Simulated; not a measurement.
All-electron atom: Ta V in [Xe] 4f14 5d1 (the NIST ground configuration). All-electron calculation, Dirac Kohn-Sham, PBE, spin-unpolarised, spherical densities, finite nucleus; open shells fill j = l - 1/2 first; Fermi nuclear charge, rms radius 5.3507 fm. Program: a radial shooting solver on a logarithmic mesh with Libxc functionals.

Normalised radial functions P(r) = r R(r) (large component), r in bohr:

| r | 5p1/2 | 5d3/2 |
|---|---|---|
| 0.001063 | 0.0062 | 0.0000 |
| 0.001227 | 0.0072 | 0.0000 |
| 0.001417 | 0.0084 | 0.0000 |
| 0.001637 | 0.0099 | 0.0000 |
| 0.00189 | 0.0117 | 0.0001 |
| 0.002165 | 0.0138 | 0.0001 |
| 0.002501 | 0.0163 | 0.0001 |
| 0.002888 | 0.0195 | 0.0001 |
| 0.003336 | 0.0233 | 0.0002 |
| 0.003852 | 0.0279 | 0.0003 |
| 0.004449 | 0.0334 | 0.0004 |
| 0.005138 | 0.0401 | 0.0006 |
| 0.005934 | 0.0483 | 0.0008 |
| 0.006853 | 0.0580 | 0.0011 |
| 0.007914 | 0.0695 | 0.0016 |
| 0.00914 | 0.0832 | 0.0023 |
| 0.01056 | 0.0992 | 0.0034 |
| 0.01219 | 0.1175 | 0.0048 |
| 0.01408 | 0.1381 | 0.0068 |
| 0.01626 | 0.1608 | 0.0097 |
| 0.01878 | 0.1848 | 0.0137 |
| 0.02151 | 0.2076 | 0.0188 |
| 0.02484 | 0.2303 | 0.0262 |
| 0.02869 | 0.2490 | 0.0361 |
| 0.03314 | 0.2603 | 0.0490 |
| 0.03827 | 0.2603 | 0.0657 |
| 0.0442 | 0.2445 | 0.0866 |
| 0.05104 | 0.2086 | 0.1118 |
| 0.05895 | 0.1496 | 0.1408 |
| 0.06808 | 0.0671 | 0.1725 |
| 0.07862 | -0.0353 | 0.2042 |
| 0.0908 | -0.1483 | 0.2318 |
| 0.1049 | -0.2564 | 0.2497 |
| 0.1211 | -0.3390 | 0.2512 |
| 0.1399 | -0.3730 | 0.2293 |
| 0.1615 | -0.3387 | 0.1786 |
| 0.1865 | -0.2271 | 0.0972 |
| 0.2137 | -0.0582 | -0.0039 |
| 0.2468 | 0.1597 | -0.1258 |
| 0.285 | 0.3705 | -0.2448 |
| 0.3292 | 0.5173 | -0.3379 |
| 0.3802 | 0.5497 | -0.3824 |
| 0.4391 | 0.4418 | -0.3614 |
| 0.5071 | 0.2027 | -0.2698 |
| 0.5856 | -0.1241 | -0.1154 |
| 0.6763 | -0.4738 | 0.0828 |
| 0.781 | -0.7786 | 0.2990 |
| 0.902 | -0.9851 | 0.5055 |
| 1.042 | -1.0657 | 0.6771 |
| 1.203 | -1.0221 | 0.7940 |
| 1.389 | -0.8813 | 0.8446 |
| 1.605 | -0.6857 | 0.8272 |
| 1.853 | -0.4805 | 0.7501 |
| 2.123 | -0.3105 | 0.6374 |
| 2.452 | -0.1741 | 0.4960 |
| 2.832 | -0.0854 | 0.3526 |
| 3.27 | -0.0359 | 0.2256 |
| 3.777 | -0.0127 | 0.1277 |
| 4.362 | -0.0036 | 0.0628 |
| 5.037 | -0.0008 | 0.0263 |
| 5.818 | -0.0001 | 0.0092 |

5p1/2: eigenvalue -87.031 eV, 3 radial nodes at r = 0.0750, 0.222, 0.556 bohr, <r> = 1.20 bohr, 90 % of the charge inside 1.74 bohr. 5d3/2: eigenvalue -41.598 eV, 2 radial nodes at r = 0.213, 0.639 bohr, <r> = 1.72 bohr, 90 % of the charge inside 2.57 bohr.

The run behind this took 0.18 s on one thread (processor not recorded).
